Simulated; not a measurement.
Reactions of CH$_{3}$BOS, SMILES `OBC=S`.

Program: an electronic-structure code. Geometries: PBE0-D4/def2-TZVP. ΔE: electronic, gas phase. CCSD(T)/CBS is the MP2 limit (def2-TZVPP, def2-QZVPP) plus CCSD(T) − MP2 in def2-TZVPP, frozen cores. This one scheme is used for every species. DFT in def2-TZVPP. One conformer a species, not always the lowest.

```json
{"reaction": "`OBC=S` + H₂S → `S=CS` + `BO`", "r2SCAN-D4 (kcal/mol)": "1.2", "CCSD/CBS(def2) (kcal/mol)": "6.5", "PBE-D4 (kcal/mol)": "0.7", "CCSD(T)/CBS(def2) (kcal/mol)": "5.5"}
{"reaction": "`OBC=S` + `N[SiH3]` → `N[SiH2]C=S` + `BO`", "r2SCAN-D4 (kcal/mol)": "1.9", "CCSD/CBS(def2) (kcal/mol)": "2.3", "PBE-D4 (kcal/mol)": "1.8", "CCSD(T)/CBS(def2) (kcal/mol)": "2.1"}
{"reaction": "`OBC=S` + `NCS` → `OBNCS` + `C=S`", "r2SCAN-D4 (kcal/mol)": "-26.5", "CCSD/CBS(def2) (kcal/mol)": "-24.9", "PBE-D4 (kcal/mol)": "-25.9", "CCSD(T)/CBS(def2) (kcal/mol)": "-25.2"}
{"reaction": "`OBC=S` + CH₃OH → `COBO` + `C=S`", "r2SCAN-D4 (kcal/mol)": "-30.7", "CCSD/CBS(def2) (kcal/mol)": "-30.0", "PBE-D4 (kcal/mol)": "-28.8", "CCSD(T)/CBS(def2) (kcal/mol)": "-29.8"}
{"reaction": "`OBC=S` + `OCF` → `OBOCF` + `C=S`", "r2SCAN-D4 (kcal/mol)": "-27.8", "CCSD/CBS(def2) (kcal/mol)": "-27.6", "PBE-D4 (kcal/mol)": "-25.7", "CCSD(T)/CBS(def2) (kcal/mol)": "-27.2"}
{"reaction": "`OBC=S` + NH₃ → `NBO` + `C=S`", "r2SCAN-D4 (kcal/mol)": "-24.6", "CCSD/CBS(def2) (kcal/mol)": "-23.9", "PBE-D4 (kcal/mol)": "-23.4", "CCSD(T)/CBS(def2) (kcal/mol)": "-23.4"}
```

Largest T1 diagnostic: 0.018, for `S=CS`.

Wall-clock times of runs on species here (3 to 11 atoms): PBE-D4/def2-TZVPP single point (15 runs), 0.2 to 3.3 s each; r2SCAN-D4/def2-TZVPP single point (15 runs), 0.45 to 6 s each; MP2/def2-QZVPP single point (8 runs), 4.3 to 27 s each; PBE0-D4/def2-TZVP vibrational analysis (14 runs), 2.9 s to 2.4 min each. They ran on 2 to 4 threads of various AMD EPYC and Arm Neoverse processors (where recorded). Some hosts were shared, and the program was a development build.
